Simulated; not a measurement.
C₂H₇Al₂Cl, SMILES `[CH3][Al]([AlH2])[CH2]Cl`, relaxed with RKS PBE0-D4/def2-TZVP from a PBE-D4/def2-SVP geometry. The force threshold is 0.005 eV/Å; the program also tests the step.

Total charge 0; spin multiplicity 1.

Start:

```xyz
12

C    -0.566    0.766   -1.838
Al   -0.163    0.111   -0.022
Al    0.670    1.376    2.079
C    -0.300   -1.865    0.246
Cl    1.532   -1.769   -0.147
H     0.086    1.614   -2.136
H    -1.615    1.133   -1.895
H    -0.456   -0.038   -2.597
H     0.721    2.980    2.233
H     1.197    0.548    3.361
H    -0.368   -2.334    1.244
H    -0.738   -2.523   -0.530
```

```
         step  energy (eV)  largest force (eV/Å)  largest move (Å)
            1  -27893.0314                 0.565             0.000
            2  -27893.0684                 0.224             0.034
            3  -27893.0743                 0.106             0.026
            4  -27893.0756                 0.045             0.056
            5  -27893.0760                 0.023             0.034
            6  -27893.0762                 0.016             0.015
            7  -27893.0764                 0.007             0.014
            8  -27893.0764                 0.003             0.015
            9  -27893.0765                 0.046             0.132
           10  -27893.0767                 0.025             0.037
           11  -27893.0767                 0.008             0.008
13 (rejected)  -27893.0766                 0.081             0.128
15 (rejected)  -27893.0769                 0.059             0.079
17 (rejected)  -27893.0771                 0.030             0.048
           19  -27893.0773                 0.005             0.025
           21  -27893.0774                 0.023             0.055
           23  -27893.0774                 0.015             0.002
           25  -27893.0775                 0.008             0.049
           27  -27893.0776                 0.009             0.006
           29  -27893.0776                 0.004             0.029
           31  -27893.0776                 0.004             0.009
```

End:

```xyz
12

C    -0.621    0.763   -1.780
Al   -0.135    0.077   -0.012
Al    0.659    1.382    2.081
C    -0.223   -1.887    0.201
Cl    1.564   -1.737   -0.246
H    -0.041    1.648   -2.056
H    -1.677    1.055   -1.797
H    -0.480    0.007   -2.558
H     1.264    2.859    2.021
H     0.599    0.729    3.539
H    -0.245   -2.373    1.172
H    -0.664   -2.522   -0.565
```

Run time 3.5 min (4 threads of an Arm Neoverse N1 on a shared host); peak host memory 0.7 GiB.
